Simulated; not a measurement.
Input:

Input:
```yaml
crystal:
  periodic: [false, false, false]
  atoms:
    - {symbol: Nd, position_ang: [0.00000000, 0.00000000, 0.00000000]}
basis:
  gaussian:
    orbitals: def2-TZVP
hamiltonian:
  xc: {name: r2SCAN0}
magnetization: {spin_polarized: true, initial_magnetization: 4}
scf: {lower_state_search: full}
```

### Question
Which total energy does the run end on?

### Answer
-561.31365 Eh (r2SCAN0/def2-TZVP). The basis has 93 functions.
